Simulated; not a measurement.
Consider the formal exchange of groups at the Al–C bond: `[SiH3][CH2][AlH][CH2]Cl` + `FCCCl` → `[SiH3][CH2][AlH][Cl]` + `FCCCCl`.

Isolated molecules relaxed with PBE0-D4/def2-TZVP; ΔE leaves out vibrations. CBS: MP2 limit from def2 TZ/QZ plus the TZ coupled-cluster correction, frozen cores. This one scheme is used for every species. Each species was taken in one conformer, which may not be the lowest. Close contacts that the SMILES don't draw, and that count in the energies: Cl···Al 2.48 Å in `[SiH3][CH2][AlH][CH2]Cl`.

`[SiH3][CH2][AlH][CH2]Cl`:

Cartesian coordinates in Å:
```
Si 1.178 1.053 1.378
C 1.224 -0.119 -0.068
Al -0.359 -0.011 -1.200
C -2.022 -0.817 -0.545
Cl -1.363 -2.253 -1.517
H 0.046 0.706 2.282
H 2.428 1.043 2.188
H 0.957 2.453 0.911
H 1.315 -1.139 0.322
H 2.117 0.086 -0.668
H -0.404 0.759 -2.582
H -2.125 -1.174 0.477
H -2.991 -0.587 -0.979
```

`FCCCl`:

Z-matrix (Å, degrees):
```
C
C 1 1.509
F 1 1.381 2 108.5
H 1 1.093 2 110.9 3 -119.1
H 1 1.093 2 110.9 3 119.1
Cl 2 1.776 1 109.1 3 179.9
H 2 1.089 1 111.1 3 61.0
H 2 1.089 1 111.1 3 -61.2
```

`[SiH3][CH2][AlH][Cl]`:

Cartesian coordinates in Å:
```
Si 0.761 0.954 0.814
C 0.291 0.043 -0.750
Al -1.251 -1.109 -0.558
Cl -0.953 -3.030 0.240
H 1.148 -0.015 1.875
H 1.892 1.896 0.598
H -0.402 1.739 1.316
H 0.087 0.784 -1.531
H 1.153 -0.556 -1.062
H -2.726 -0.706 -0.942
```

`FCCCCl`:

```xyz
11

F    -1.398    1.138    0.893
C    -1.155   -0.179    0.532
C    -0.151   -0.223   -0.591
C     1.195    0.361   -0.227
Cl    2.027   -0.612    1.021
H    -2.107   -0.619    0.222
H    -0.786   -0.703    1.417
H    -0.546    0.343   -1.442
H    -0.033   -1.260   -0.916
H     1.860    0.387   -1.089
H     1.094    1.367    0.178
```

```tsv
species	CCSD(T)/CBS(def2) energy (Eh)
`[SiH3][CH2][AlH][CH2]Cl`	-1071.79686
`FCCCl`	-638.07481
`[SiH3][CH2][AlH][Cl]`	-1032.60790
`FCCCCl`	-677.33911
```

Work out ΔE.

ΔE = (-1032.60790) + (-677.33911) − (-1071.79686) − (-638.07481) = -0.07534 Eh = -197.8 kJ/mol.

Largest T1 diagnostic among the species: 0.011.

In def2-TZVPP, CCSD(T) changes the Hartree–Fock value by +16.9 kJ/mol (the triples alone add +4.2 kJ/mol) and MP2 changes it by +11.5 kJ/mol. From PBE to PBE0 (25 % exact exchange), in def2-TZVPP and without D4, ΔE moves by −8.7 kJ/mol.

Wall-clock times of runs on species here (8 to 13 atoms): PBE0-D4/def2-TZVPP single point (4 runs), 1.6 to 8.5 s each on 2 to 4 threads; PBE0-D4/def2-TZVP relaxation (4 runs), 15 s to 1.9 min each on 2 to 4 threads; CCSD(T)/def2-TZVPP single point (4 runs), 2.2 s to 6.2 min each on 2 to 4 threads, plus one NVIDIA H100 GPU for one of the runs; PBE0-D4/def2-TZVP vibrational analysis, 5.2 min on 2 threads. They ran on various AMD EPYC, Arm Neoverse and Intel Xeon processors. The hosts and some GPUs were shared with other jobs. The program was a development build.
